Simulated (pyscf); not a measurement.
This saddle point was located with ωB97X-D3(BJ)/def2-SVP in PySCF.

```
O
Si 1 1.6494
F 2 1.5903 1 110.34
F 2 1.5907 3 109.39 1 121.49
F 2 1.5934 3 109.80 4 120.17
C 1 1.7323 2 139.36 3 -99.53
F 6 1.2986 1 104.45 2 -90.41
F 6 1.3013 7 109.23 1 -112.35
Si 1 1.8332 2 141.57 3 25.94
F 9 1.6266 1 103.27 2 -59.95
F 9 1.6406 10 101.93 6 -150.93
```
Charge 0, spin multiplicity 2.

Surface: doublet, charge 0. Lowest wavenumbers (cm⁻¹): 276i, 19, 28, 47, 97.

### Question
Name the species on either side of this saddle.

### Answer
F–C•(F)–Si(F)(F)–O–Si(F)(F)–F (SMILES F[C](F)[Si](F)(F)O[Si](F)(F)F) ⇌ F–Si•(F)–C(F)(F)–O–Si(F)(F)–F (SMILES F[Si](F)C(F)(F)O[Si](F)(F)F), a group migration read from left to right: O–Si broken and C–O formed. At ωB97M-D3(BJ)/def2-TZVP it lies +69.3 kcal/mol from the left side and +26.8 kcal/mol from the right (each side as separated species at their lowest minima found). F–C•(F)–Si(F)(F)–O–Si(F)(F)–F lies 5.1 kcal/mol over its isomer F–C•(O–Si(F)(F)–F)–Si(F)(F)–F (electronic energy, ωB97M-D3(BJ)/def2-TZVP). F–Si•(F)–C(F)(F)–O–Si(F)(F)–F lies 47.7 kcal/mol over its isomer F–C•(O–Si(F)(F)–F)–Si(F)(F)–F (electronic energy, ωB97M-D3(BJ)/def2-TZVP). This is the saddle that the search found; another between the same sides may lie lower.
